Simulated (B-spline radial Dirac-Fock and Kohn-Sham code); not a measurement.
U: non-radiative channels of the M1 vacancy

System: atomic uranium in the configuration [Rn] 5f3 6d1 7s2.

Method: one-electron (LDA, Dirac) transition rates at Dirac-Fock energies. Computed with a radial atomic solver. Kinetic energies are configuration averages from the vacuum level; the two-hole energies are estimated from single-hole states.

```
transition  kinetic energy (eV)  width (meV)  share (%)
   M1-M2O1                11.58          314        1.6
   M1-M2O2                79.46          320        1.6
   M1-M2O3                134.9          384        2.0
   M1-M3N3                149.2          851        4.3
   M1-M2O4                237.5          210        1.1
   M1-M2O5                246.0          274        1.4
   M1-M4N1                325.5          530        2.7
   M1-M3N4                413.1          209        1.1
   M1-M3N5                457.1          520        2.6
   M1-M5N1                501.7          723        3.7
   M1-M3N6                807.2         4200       21.4
   M1-M3N7                819.3         5080       25.8
   M1-M3O1                890.7          235        1.2
   M1-M5N3                903.7          240        1.2
   M1-M3O2                958.0          239        1.2
   M1-M3O3               1014.2          192        1.0
   M1-M4N5               1035.6          225        1.1
   M1-M5N4               1168.1          259        1.3
   M1-M5N5               1213.0          348        1.8
   M1-M4N6               1389.1          203        1.0
   M1-M4N7               1398.3          191        1.0
   M1-M5N6               1562.9          242        1.2
   M1-M5N7               1575.8          363        1.8
   M1-N1N5               3325.5          200        1.0
```

Coster-Kronig rates are the weakest part of this model and often come out 1.5 to 2.5 times too large. The listed channels hold 84 % of the non-radiative rate. Summed by principal shells, of 19.6 eV in all: MMN 74.7 %, MMO 15.0 %, MNN 6.3 %, MMP 1.8 %, MNO 1.7 %.
